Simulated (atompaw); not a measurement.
How hard is this Dy (Z = 66) PAW (atompaw) potential?

dysprosium (Dy), PAW, made with atompaw 4.2.0.5 (LDA (PW92), scalar-relativistic). Core [Kr] 4d10 4f9, reference 5s2 5p6 5d1 6s0 6p0 (charge +2). Waves: 5s (bound); 6s (bound, empty); 5p (bound); 6p (bound, empty); 5d (bound); 5d channel at 0.6 Ry; 5f channel at 0.1 Ry; 5f channel at 1.25 Ry. Local part: bessel scheme, radius 2.60 bohr. Core correction: smooth core density matched at 2.90 bohr. Augmentation charge: sinc compensation charge, radius 2.55 bohr; PAW radius 3.00 bohr; waves and projectors: bloechl.

The pseudo-atom Hamiltonian at the reference potential is diagonalised in spherical Bessel functions j_l(qr) that vanish at 20 bohr, with q² up to the cutoff. All-electron valence levels (Ry): 5s -4.9357, 6s -1.1476, 5p -3.1416, 6p -0.8027, 5d -1.1332.

How do the lowest levels (Ry) of each channel move with the cutoff, and are there ghosts?

| cutoff (Ry) | s #1 | s #2 | s #3 | p #1 | p #2 | p #3 | d #1 | d #2 | f #1 | f #2 | Σ f·Δε (mRy) |
| --- | --- | --- | --- | --- | --- | --- | --- | --- | --- | --- | --- |
| 8 | -4.8853 | -1.1363 | -0.4626 | -3.0521 | -0.7578 | -0.3419 | -1.0998 | -0.4060 | -0.3102 | -0.1740 | 670.6 |
| 10 | -4.9175 | -1.1445 | -0.4650 | -3.1007 | -0.7788 | -0.3491 | -1.1198 | -0.4119 | -0.3102 | -0.1740 | 294.7 |
| 12 | -4.9298 | -1.1469 | -0.4657 | -3.1251 | -0.7921 | -0.3536 | -1.1285 | -0.4150 | -0.3102 | -0.1740 | 115.3 |
| 15 | -4.9339 | -1.1474 | -0.4658 | -3.1382 | -0.8005 | -0.3565 | -1.1317 | -0.4165 | -0.3102 | -0.1740 | 25.2 |
| 21 | -4.9356 | -1.1476 | -0.4658 | -3.1413 | -0.8025 | -0.3571 | -1.1332 | -0.4173 | -0.3102 | -0.1740 | 2.0 |
| 25 | -4.9356 | -1.1476 | -0.4658 | -3.1415 | -0.8026 | -0.3572 | -1.1332 | -0.4173 | -0.3102 | -0.1741 | 0.3 |
| 30 | -4.9357 | -1.1476 | -0.4658 | -3.1416 | -0.8027 | -0.3572 | -1.1332 | -0.4174 | -0.3103 | -0.1741 | 0.0 |
| 35 | -4.9357 | -1.1476 | -0.4658 | -3.1416 | -0.8027 | -0.3572 | -1.1332 | -0.4174 | -0.3103 | -0.1741 | 0.0 |
| 400 | -4.9357 | -1.1476 | -0.4658 | -3.1416 | -0.8027 | -0.3572 | -1.1332 | -0.4174 | -0.3103 | -0.1741 | 0.0 |

Result: no extra level below or beside the all-electron valence levels (s, p, d, f tested); 10 mRy is reached at 18 Ry and 1 mRy at 25 Ry.

Cost: the atompaw run behind this took 10 s (wall time) on one thread (processor not recorded).
